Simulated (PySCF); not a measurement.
# Quadrupole couplings in `InChI=1S/C2H6BCl3Se/c1-7(2)3(4,5)6/h1-2H3`

Molfile (atoms numbered from 1):
```
C2H6BCl3Se
     RDKit          3D

 13 12  0  0  0  0  0  0  0  0999 V2000
   -0.6170    1.6412    0.0182 C   0  0  0  0  0  0  0  0  0  0  0  0
    0.1747    0.1893   -0.9780 Se  0  0  0  0  0  3  0  0  0  0  0  0
   -1.1214   -1.1880   -0.5881 C   0  0  0  0  0  0  0  0  0  0  0  0
    1.7385   -0.3854    0.3864 B   0  0  0  0  0  0  0  0  0  0  0  0
    2.3546   -1.9368   -0.3387 Cl  0  0  0  0  0  0  0  0  0  0  0  0
    2.8930    1.0169    0.2970 Cl  0  0  0  0  0  0  0  0  0  0  0  0
    0.9704   -0.5994    2.0287 Cl  0  0  0  0  0  0  0  0  0  0  0  0
   -1.5467    1.9582   -0.4702 H   0  0  0  0  0  0  0  0  0  0  0  0
   -0.7861    1.3014    1.0485 H   0  0  0  0  0  0  0  0  0  0  0  0
    0.1205    2.4541    0.0104 H   0  0  0  0  0  0  0  0  0  0  0  0
   -2.0666   -0.9567   -1.0945 H   0  0  0  0  0  0  0  0  0  0  0  0
   -1.2405   -1.2515    0.5015 H   0  0  0  0  0  0  0  0  0  0  0  0
   -0.6955   -2.1238   -0.9721 H   0  0  0  0  0  0  0  0  0  0  0  0
  1  2  1  0
  2  3  1  0
  2  4  1  0
  4  5  1  0
  4  6  1  0
  4  7  1  0
  1  8  1  0
  1  9  1  0
  1 10  1  0
  3 11  1  0
  3 12  1  0
  3 13  1  0
M  CHG  2   2   1   4  -1
M  END
```

Calculated values (PySCF 2.14.0): field gradients with picture change, BHandHLYP/pcJ-1 (dyall-v2z on Se, pcJ-1 with s functions decontracted on Cl), 2c X2C, spin–orbit coupling included (SNSO), isolated molecule, finite nuclei, structure from PBE0-D3(BJ)/def2-SVP.

Quadrupole moments (barn): 35Cl -0.08165, 11B 0.04059.

**Question.** Give Vzz, the asymmetry η and eQq/h.

**Answer.** 
```csv
nucleus,atoms,Vzz (au),η,eQq/h (MHz)
35Cl,Cl5/Cl6/Cl7,2.538,0.13,-48.7
11B,B4,0.081,0.12,0.78
```

**Question.** Where would the pure NQR of 35Cl at Cl5/Cl6/Cl7 lie?

**Answer.** I = 3/2: ν = ½|eQq/h|(1 + η²/3)^½ = 24 MHz, an estimate for the free molecule; solids mostly lie some per cent lower.

**Question.** What do the heavy atoms' gradients become without picture change?

**Answer.** 
```json
{"atoms": "Se2", "with picture change": "-4.225", "without": "-4.362"}
```

Vzz in au. Without picture change the untransformed operator acts on decoupled orbitals, whose amplitude near the nucleus is too large.

The PySCF run behind this (13 atoms in its input) took 12 min of wall time on one thread of Intel Xeon Platinum 8259CL, with a peak memory of 2.2 GiB. The host was shared, so the time is rough.
